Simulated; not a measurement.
Results of a calculation; reference values are marked as such.
Ionisation ladder of antimony, from Sb to Sb21+. Each ion is in the ground configuration listed by NIST, and IE = E(next ion) - E(this ion). Code: a radial shooting solver on a logarithmic mesh with Libxc functionals. Model: Dirac Kohn-Sham, BLYP, spin-unpolarised, spherical densities, finite nucleus; open shells fill j = l - 1/2 first; Fermi nuclear charge, rms radius 4.6802 fm.

species      configuration  IE, Delta-SCF (eV)  <r> HOMO (bohr)  IE, NIST (eV)       kind  error (eV)
Sb       [Kr] 4d10 5s2 5p3               7.841             3.00          8.608       exp.      -0.768
Sb+      [Kr] 4d10 5s2 5p2              16.333             2.62          16.63       exp.      -0.293
Sb2+     [Kr] 4d10 5s2 5p1              25.079             2.45         25.324       exp.      -0.245
Sb3+         [Kr] 4d10 5s2              44.437             2.03          43.80       exp.      +0.633
Sb4+         [Kr] 4d10 5s1              55.698             1.96           55.0  semi-emp.      +0.698
Sb5+             [Kr] 4d10              99.048             1.01          99.51       exp.      -0.462
Sb6+              [Kr] 4d9              119.92            0.981            117     theory        +2.9
Sb7+              [Kr] 4d8              141.72            0.956            139     theory        +2.7
Sb8+              [Kr] 4d7              164.39            0.933            162     theory        +2.4
Sb9+              [Kr] 4d6              187.88            0.912            185     theory        +2.9
Sb10+             [Kr] 4d5              212.15            0.892            214     theory        -1.8
Sb11+             [Kr] 4d4              239.02            0.867            238     theory        +1.0
Sb12+             [Kr] 4d3              264.93            0.851            265     theory        -0.1
Sb13+             [Kr] 4d2              291.55            0.835            292     theory        -0.5
Sb14+             [Kr] 4d1              318.84            0.820            317     theory        +1.8
Sb15+                 [Kr]              420.60            0.768            420     theory        +0.6
Sb16+    [Ar] 3d10 4s2 4p5              450.19            0.759            447     theory        +3.2
Sb17+    [Ar] 3d10 4s2 4p4              480.20            0.750            479     theory        +1.2
Sb18+    [Ar] 3d10 4s2 4p3              510.59            0.742            510     theory        +0.6
Sb19+    [Ar] 3d10 4s2 4p2              554.26            0.716            552     theory        +2.3
Sb20+    [Ar] 3d10 4s2 4p1              586.01            0.709            584     theory        +2.0
Sb21+        [Ar] 3d10 4s2              663.87            0.691            657     theory        +6.9

Reference values: NIST Atomic Spectra Database (exp. = measured, semi-emp. = semi-empirical, theory = theoretical value adopted there). Errors are taken from the NIST values before rounding. The ionisation energy per charge of the ion left behind rises most, in proportion, at Sb5+ ([Kr] 4d10), from 11.140 to 16.508 eV. Against the entries that are not theoretical the mean signed error is -1.6 % and the largest -8.9 %. Spin polarisation and multiplet splitting are left out, so open shells lie too high by an amount that depends on their filling.

Beside tabulated values, note that spin-unpolarised runs miss the spin-polarisation part of the exchange energy of open shells.

Time and hardware: 23 timed runs behind this took 0.07 to 0.13 s of wall time each (median 0.09 s), on one thread (processor not recorded).
